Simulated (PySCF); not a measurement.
Ionising InAt

RHF-MP2; PySCF, scalar-relativistic core potentials, basis sets In cc-pVDZ-PP with ECP28, At cc-pVDZ-PP with ECP60. Neutral (RHF): singlet (closed shell), Re = 2.880 Å, ωe = 156 cm⁻¹, De = 3.23 eV.

InAt⁺ (UHF): doublet (π ↑), Re = 3.496 Å, ωe = 64.3 cm⁻¹. The energies at the minima are -450.81203 hartree for InAt and -450.51079 for InAt⁺.

(1) Work out the adiabatic ionisation energy, without and with harmonic zero-point energies (1 hartree = 27.2114 eV, 1 eV = 8065.5 cm⁻¹), and the change of the bond length.

Correlated steps freeze 8 core orbitals. Correlated levels converge slowly with the basis: in double zeta they bind strong bonds too weakly, by up to about 1 eV, and carry superposition errors of some tenths. Spin–orbit coupling is left out, which matters for elements this heavy, above all for dissociation energies. Where the molecule has an RHF reference, its open-shell atoms are computed with UHF. States were picked by a PBE0 search and need not be the measured ground states.

Neutral and ion stand on different kinds of reference determinant, which adds to the error of the difference.

Answers

(1) At MP2: 0.30124 hartree = 8.197 eV between the minima; the zero-point term (64.3 − 156.0)/2 cm⁻¹ = -0.006 eV makes it 8.191 eV. Re changes by +61.6 pm against the neutral. The electron leaves a π orbital, and the ion is left as a loose complex of an ion and an atom.
